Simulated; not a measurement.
A set of 12 reactions (ligand exchange), with CCSD(T)/CBS values in kJ/mol:

```csv
reaction,ΔE
`CB(Cl)O[SiH3]` + HBr → `CB(Cl)Br` + `O[SiH3]`,61.9
`O[SiH2][SiH](S)Cl` + CH₃NH₂ → `CN[SiH](S)Cl` + `O[SiH3]`,-74.8
`OBC[SiH3]` + `O[Si](F)(Cl)O[SiH3]` → `F[Si](Cl)(O[SiH3])O[SiH3]` + `CBO`,-100.3
`C=C([SiH3])Br` + `CCN` → `CCN[SiH3]` + `C=CBr`,-38.5
`NC(F)([SiH3])BO` + NH₃ → `NBO` + `NC(F)[SiH3]`,-120.0
`F[SiH2]N[SiH2][SiH3]` + `[OH][InH][Br]` → `[SiH3][O][InH][Br]` + `F[SiH2]N[SiH3]`,-111.8
`C=N[SiH](C)[SiH3]` + `NB(N)O` → `NB(N)O[SiH3]` + `C=N[SiH2]C`,-99.9
`O[SiH2]C([SiH3])Cl` + `CNCF` → `CN([SiH3])CF` + `O[SiH2]CCl`,-39.6
`[OH][GeH]([GeH3])[GeH3]` + `CCO` → `CC[O][GeH3]` + `[OH][GeH2][GeH3]`,12.0
`BN([SiH2][SiH3])[SiH2]Cl` + HBr → `BBr` + `[SiH3][SiH2]N[SiH2]Cl`,34.1
`O[SiH2]C#[C][GeH3]` + `CO[SiH](O)O` → `CO[SiH](O)O[SiH2]O` + `C#[C][GeH3]`,-91.5
`O[SiH](F)[O][GeH3]` + `N[Si](O)(F)F` → `O[SiH](F)N[Si](O)(F)F` + `[OH][GeH3]`,58.7
```

Gas-phase electronic energies from the program, PBE0-D4/def2-TZVP geometries. CCSD(T)/CBS adds triple-zeta CCSD(T) − MP2 to the extrapolated MP2 energy (def2 sets, frozen cores). This one scheme is used for every species. Functionals use def2-TZVPP. B3LYP here is the variant with VWN-RPA as its local correlation; programs differ in this. def2 core potentials past Kr. For Br, Ge, In outer-core shells are correlated without core-valence functions, which leaves a few kJ/mol of doubt a bond. Scalar relativity is left out up to krypton. One conformer a species, not always the lowest.

(1) Give the mean, mean absolute and largest difference (level minus CCSD(T)/CBS, kJ/mol) for: r2SCAN-D4, B3LYP-D4, ωB97M-V, PBE, B3LYP, MP2/def2-TZVPP, SCS-MP2/def2-TZVPP, CCSD/def2-TZVPP, CCSD(T)/def2-TZVPP, HF/def2-QZVPP, SCS-MP2/def2-QZVPP, HF/CBS(def2), MP2/CBS(def2), CCSD/CBS(def2). (An estimate is asked.)

The largest T1 diagnostic in the set is 0.014, for `[OH][InH][Br]` (customary mark 0.02).

CCSD(T)/CBS is a level of theory with its own doubt, and the functionals carry their triple-zeta basis error, so these figures describe this set and don't rank the functionals.

Results:

(1) The program gave:
```json
{"level": "r2SCAN-D4", "mean": "2.2", "mean absolute": "3.2", "largest": "9.2"}
{"level": "B3LYP-D4", "mean": "0.5", "mean absolute": "2.9", "largest": "7.3"}
{"level": "ωB97M-V", "mean": "-0.4", "mean absolute": "2.2", "largest": "4.5"}
{"level": "PBE", "mean": "9.2", "mean absolute": "12.4", "largest": "30.6"}
{"level": "B3LYP", "mean": "-0.8", "mean absolute": "4.2", "largest": "-11.3"}
{"level": "MP2/def2-TZVPP", "mean": "-2.9", "mean absolute": "3.8", "largest": "-9.6"}
{"level": "SCS-MP2/def2-TZVPP", "mean": "-4.8", "mean absolute": "5.7", "largest": "-13.5"}
{"level": "CCSD/def2-TZVPP", "mean": "-1.7", "mean absolute": "3.1", "largest": "4.7"}
{"level": "CCSD(T)/def2-TZVPP", "mean": "0.0", "mean absolute": "1.3", "largest": "-3.6"}
{"level": "HF/def2-QZVPP", "mean": "-12.8", "mean absolute": "17.7", "largest": "-30.6"}
{"level": "SCS-MP2/def2-QZVPP", "mean": "-5.1", "mean absolute": "5.7", "largest": "-13.4"}
{"level": "HF/CBS(def2)", "mean": "-12.9", "mean absolute": "17.9", "largest": "-30.9"}
{"level": "MP2/CBS(def2)", "mean": "-2.9", "mean absolute": "3.2", "largest": "-8.2"}
{"level": "CCSD/CBS(def2)", "mean": "-1.7", "mean absolute": "2.4", "largest": "-3.7"}
```

Wall-clock times of runs on species here (2 to 15 atoms): PBE0-D4/def2-TZVPP single point (46 runs), 0.4 to 28 s each on 2 to 4 threads, plus one NVIDIA H100 GPU for 6 of the runs; B3LYP-D4/def2-TZVPP single point (46 runs), 0.55 to 30 s each on 2 to 4 threads, plus one NVIDIA H100 GPU for 6 of the runs; wB97M-V/def2-TZVPP single point (46 runs), 1.3 to 50 s each on 2 to 4 threads, plus one NVIDIA H100 GPU for 6 of the runs; CCSD(T)/def2-QZVPP single point (7 runs), 6.5 to 42 s each on 2 to 4 threads, plus one NVIDIA H100 GPU for 3 of the runs; PBE0-D4/def2-TZVP relaxation (46 runs), 2.2 s to 4.3 min each on 2 to 4 threads, plus one NVIDIA H100 GPU for 8 of the runs; PBE0-D4/def2-TZVP vibrational analysis (32 runs), 3.5 s to 6.3 min each on 2 to 4 threads, plus one NVIDIA H100 GPU for one of the runs. They ran on various AMD EPYC, Arm Neoverse and Intel Xeon processors (where recorded). Some hosts and some GPUs were shared, so the times are rough. The program was a development build.
